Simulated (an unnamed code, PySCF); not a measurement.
Energy difference 2 R1 → P1 + P2, each structure at its B3LYP-D3(BJ)/def2-TZVP stationary point, reached from a drawn start (curvature not checked).
P1: Br4Sn (SMILES [Br][Sn]([Br])([Br])[Br]), charge 0, multiplicity 1.
R1, Br3Sn (SMILES [Br][Sn]([Br])[Br]) (charge 0, multiplicity 2):
| atom | x (Å) | y (Å) | z (Å) |
|---|---|---|---|
| Sn | -0.0021 | -0.0021 | -0.6669 |
| Br | 2.3637 | -0.0093 | 0.2147 |
| Br | -1.1722 | 2.0520 | 0.2196 |
| Br | -1.1894 | -2.0407 | 0.2325 |
P2: Br2Sn (SMILES [Br][Sn][Br]), charge 0, multiplicity 1.

| level | reaction energy (kcal/mol) | cost |
|---|---|---|
| PBE/def2-TZVPP | -28.82 | ×1 |
| PBE-D3(BJ)/def2-TZVPP | -29.33 | ×1 |
| PBE-D4/def2-TZVPP | -29.44 | ×1 |
| BLYP-D3(BJ)/def2-TZVPP | -28.52 | ×1 |
| revPBE-D3(BJ)/def2-TZVPP | -28.94 | ×1 |
| r2SCAN-D3(BJ)/def2-TZVPP | -29.38 | ×2 |
| B3LYP-D3(BJ)/def2-TZVPP | -31.53 | ×1 |
| B3LYP-D4/def2-TZVPP | -31.55 | ×1 |
| PBE0-D4/def2-TZVPP | -32.26 | ×1 |
| CAM-B3LYP/def2-TZVPP | -33.55 | ×2 |
| CAM-B3LYP-D3(BJ)/def2-TZVPP | -34.14 | ×2 |
| wB97M-V/def2-TZVPP | -35.90 | ×4 |
| B2PLYP-D3(BJ)/def2-TZVPP | -34.54 | ×2 |
| B2PLYP-D4/def2-TZVPP | -34.46 | ×2 |
| MP2/CBS(def2-TZVPP, def2-QZVPP) | -38.92 | - |
| SCS-MP2/def2-TZVPP | -38.93 | - |
| SCS-MP2/def2-QZVPP | -39.82 | - |
| CCSD/def2-SVP | -35.27 | - |
| CCSD/def2-TZVPP | -36.48 | - |
| MP2/CBS(def2-TZVPP, def2-QZVPP) + ΔCCSD(T)/def2-TZVPP | -37.81 | ×20 |

P less R. No zero-point or thermal terms; singlets are restricted closed shells; open shells are unrestricted; no spin–orbit coupling.

Correlated levels freeze the cores. In cc and def2 sets filled d and f shells under p-block atoms count as core. CBS: X⁻³ extrapolation of the correlation energy, Hartree–Fock from the larger set.

Codes used: unnamed code (Gaussian basis) for Hartree–Fock, density functionals and correlated methods; PySCF for the D3/D4 terms. No computed number here is a measurement. Elements past Kr take the def2 small-core potentials, without spin–orbit coupling.

Costs are rough ratios of core time to PBE/def2-TZVPP (about 28 s over the structures, on one shared machine); a dash marks a level with no comparable run of its own.

The unnamed code is a first-principles code.
